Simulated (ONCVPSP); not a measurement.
Building the ONCV potential for At (PW91, scalar-relativistic).

At (Z = 85), optimised norm-conserving Vanderbilt (ONCV), made with ONCVPSP 4.0.1 (PW91, scalar-relativistic). Core [Xe] 4f14, reference 5d10 6s2 6p4 (charge +1). Waves: 6s: rc 1.60 bohr, ncon 5, nbas 9, qcut 5.2 1/bohr, 1 projector; 6p: rc 2.10 bohr, ncon 3, nbas 6, qcut 4.2 1/bohr, 3 projectors, debl 0.7 Ha; 5d: rc 1.70 bohr, ncon 4, nbas 9, qcut 9 1/bohr, 1 projector. Local part: polynomial inside 1.10 bohr (lpopt 5, dvloc0 4 Ha). Core correction: Teter function, fcfact 3, rcfact 1.2.

All-electron outer shells of the reference configuration (PW91, scalar-relativistic, ld1.x):

```
shell  level (eV)  outermost node (bohr)  outermost maximum (bohr)
   5s     -195.63                   0.43                      0.74
   5p     -125.89                   0.46                      0.81
   5d      -48.63                   0.49                      0.97
   6s      -27.95                   0.93                      1.70
   6p      -14.53                   1.07                      2.13
```

(1) Is a potential produced?

## Answers

(1) No. ONCVPSP 4.0.1 stopped with "ERROR pspot: first pseudo wave function has node, program will stop": the optimised pseudo-wave of the first projector has a node, so the radial equation cannot be inverted for a potential. It happened in the s channel.

The ONCVPSP run behind this lasted 0.21 s of wall time on one thread (processor not recorded).
